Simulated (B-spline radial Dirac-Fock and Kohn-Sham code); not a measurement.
Level of theory: a relativistic independent-particle model: LDA orbitals of the hole state, radiative multipoles to third order, Auger rates from the Coulomb interaction with a continuum orbital, Dirac-Fock energies; a radial B-spline solver. Free neutral atoms.

Q: Order these holes by fluorescence yield, smallest first.
A. Nb M5 (3d5/2)
B. Bh M4 (3d3/2)
C. Cs M5 (3d5/2)
D. Th K (1s)
E. Ag K (1s)

A: A (0.000232), C (0.000422), B (0.0844), E (0.830), D (0.977).

Values without a named source are computed, but for edge energies of neutral atoms, which are taken from tables.
